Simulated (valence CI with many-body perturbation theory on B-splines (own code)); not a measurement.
Results of a calculation; reference values are marked as such.
**Sensitivity of CI+MBPT for Db⁺**

Level of theory: valence CI with perturbative core correlation (CI+MBPT): four valence electrons over a frozen Dirac-Fock core [Rn] 5f14, radial functions for each j: 6 s, 6 p, 5 d, 5 f, 1 g, with the one-electron correlation potential Σ1, the two-electron term Σ2, the three-electron term Σ3, Breit, model QED; selected CI, second order for the rest, scaled by the run's own slope (own B-spline code, finite nucleus).

For open d shells near neutrality this method errs by about 400 cm⁻¹ on average, and by 1,000 to 3,000 in the worst levels.

The reference run has the lowest level 6d2 7s2 3F_2 and an ionisation energy of 15.6833 eV. Its largest variational space holds 9999 state functions.

Names give the largest LS component (configuration and term), which can be under half, so a name can repeat, a term be missing and a line seem to break the LS rules; names also repeat where a configuration has a term twice. Letters in brackets count levels of one name in rising energy.

Changed runs:
A. highest l in the core sums 6 → 4
B. scale of Σ1 1 → 0
C. correlating orbitals by l 3 3 3 3 1 → 4 4 0 0 0; orbitals per symmetry with explicit Σ2 and valence Breit (the others get mean screening factors) 5 → 1
D. cutoff of virtual states (hartree) 22050 → 4.17 (bad on purpose)

Excitation energies of the reference run in cm⁻¹, and shifts in cm⁻¹:

```csv
Level,Reference,A,B,C,D
6d2 7s2 3P_0,5905,+540,-255,-545,+86
6d2 7s2 3F_3,7637,+641,-1731,+184,-417
6d2 7s2 3P_2,8980,+944,-909,-372,-31
6d2 7s2 3P_1,9346,+1188,-779,-651,+130
6d3 7s 5F_1,10999,+1657,+1241,-626,+740
6d2 7s2 3F_4,12596,+884,-2376,+511,-525
6d3 7s 5F_2,13025,+1914,+867,-550,+740
6d3 7s 5F_3,16099,+2321,+217,-543,+643
6d2 7s2 1D_2,18219,+1604,-2758,+75,-473
6d3 7s 5F_4 [a],18592,,,+81,
6d3 7s 5F_4 [b],20078,+2203,-1091,,+82
6d 7s2 7p 3F°_2,20935,-63,-3065,-1710,-1294
Ionisation energy (eV),15.6833,+0.2538,-0.9108,-0.0973,-0.1890
```

A blank means that the level has no clear partner in that run.

Run times: 5 timed runs behind this took 33 to 54 s of wall time each (median 44 s), on one thread of AMD EPYC 9R45 (Zen 5). The hosts were shared with other jobs.
